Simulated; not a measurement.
Reaction (formal exchange of groups at the Si–O bond): orthosilicic acid + `OC[SiH](O)F` → `O[SiH](F)[Si](O)(O)O` + `OCO`

Computed with an electronic-structure code on PBE0-D4/def2-TZVP structures; ΔE is electronic, products minus reactants. CCSD(T)/CBS is the MP2 limit (def2-TZVPP, def2-QZVPP) plus CCSD(T) − MP2 in def2-TZVPP, frozen cores. This one scheme is used for every species. Functionals use def2-TZVPP. One conformer a species, not always the lowest.

CCSD(T)/CBS gives +178.5 kJ/mol.

(1) Another level gave +175.3 kJ/mol. Which?
A. MP2/def2-TZVPP
B. B2PLYP/def2-TZVPP
C. ωB97X-V/def2-TZVPP
D. ωB97M-V/def2-TZVPP

Largest T1 diagnostic among the species: 0.012.

## Answers

(1) B. B2PLYP 175.3, MP2/def2-TZVPP 185.6, ωB97X-V 167.1, ωB97M-V 179.5 kJ/mol.

From PBE to PBE0 (25 % exact exchange), in def2-TZVPP and without D4, ΔE moves by +11.9 kJ/mol.

CCSD(T)/CBS has its own doubt, a few kJ/mol and more with outer-core shells, so smaller differences from it don't rank the levels.

Wall times of runs on species here: PBE0-D4/def2-TZVP vibrational analysis (2 runs), 91 s to 4.1 min each. They ran on 2 to 4 threads (processor not recorded). Development build of the program.
